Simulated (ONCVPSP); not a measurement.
**radium (Ra): one change to an ONCV potential, before and after**

ONCVPSP 4.0.1 input, shortened (lines: element, Z, core and valence counts, functional; n l f; lmax; l rc ep ncon nbas qcut; lloc lpopt rc5 dvloc0; l nproj debl; icmod fcfact rcfact), PBE, fully relativistic:

```
  Ra 88.00   13    3        4      upf
    1    0    2.00
    2    0    2.00
    2    1    6.00
    3    0    2.00
    3    1    6.00
    3    2   10.00
    4    0    2.00
    4    1    6.00
    4    2   10.00
    4    3   14.00
    5    0    2.00
    5    1    6.00
    5    2   10.00
    6    0    2.00
    6    1    6.00
    7    0    0.50
    2
    0    2.70    0.00    3    6    5.60
    1    3.40    0.00    4    9    3.40
    2    2.70    0.35    4    9    3.90
    4    3    1.75    6.00
    0    2    2.60
    1    2    0.40
    2    3    2.00
    3    2.00    1.70
```

Open shells are filled in proportion to 2j + 1.

In the p channel the program set the typed energies aside and used -0.874, 0.050 Ha (j = l + 1/2; the other j can differ). In the d channel the program set the typed energies aside and used 0.050, 2.050, 4.050 Ha (j = l + 1/2; the other j can differ).

All-electron outer shells of the reference configuration (PBE, scalar-relativistic, ld1.x):

```csv
shell,level (eV),outermost node (bohr),outermost maximum (bohr)
6s,-43.84,0.86,1.53
6p,-25.34,0.98,1.84
7s,-10.13,1.98,3.71
```

Change: p: rc 2.6. In the p channel the program set the typed energies aside and used -0.874, 0.250 Ha (j = l + 1/2; the other j can differ). In the d channel the program set the typed energies aside and used 0.050, 2.050, 4.050 Ha (j = l + 1/2; the other j can differ).

Cutoffs: the cutoffs (Ha) at which the residual kinetic energy of the hardest occupied pseudo-wave falls to 1 and 0.1 mHa per electron; they do not see the model core or the augmentation charge, which bear on the density cutoff. Errors are all-electron minus pseudo energies relative to the spin-unpolarised reference configuration.

Q: What does the change do?

A: The potential gets harder (8.3 Ha and 10 Ha → 8.3 Ha and 27 Ha); the errors of the 4 common tests hardly move; neither file shows a bound ghost. A smaller radius makes the pseudo-wave follow the all-electron one further in, where it bends more sharply, so more plane waves are needed.

```tsv
quantity	base	changed
cutoff, loose	8.3 Ha	8.3 Ha
cutoff, tight	10 Ha	27 Ha
loose cutoff by channel	s 8.3 Ha, p 4.2 Ha	s 8.3 Ha, p 4.8 Ha
bound ghosts	none	none
GHOST(+) flags under 300 eV	p1/2 at 26.7 eV	p1/2 at 35.0 eV
error for 6s2 6p6 7s2, meV [ΔE -9.89 eV]	-16	-17
error for 6s2 6p6 7s1, meV [ΔE -4.45 eV]	-3.2	-3.5
error for 6s2 6p6 7s0, meV [ΔE 5.68 eV]	-4.8	-5.3
error for 6s2 6p6 7s1 7p1, meV [ΔE -7.59 eV]	-3.3	-3.6
s: phases at 2.75 bohr within 0.05 rad from the reference energy up to (Ha; the scan ends near 5)	3.0	3.0
d5/2: phases at 2.75 bohr within 0.05 rad from the reference energy up to (Ha; the scan ends near 5)	to the end of the scan	to the end of the scan
d3/2: phases at 2.75 bohr within 0.05 rad from the reference energy up to (Ha; the scan ends near 5)	to the end of the scan	to the end of the scan
rms error of d²Exc/dni dnj with the model core, mHa	2.54	2.54
```

Timing: two timed runs behind this took 19 s of wall time each, on one thread (processor not recorded).
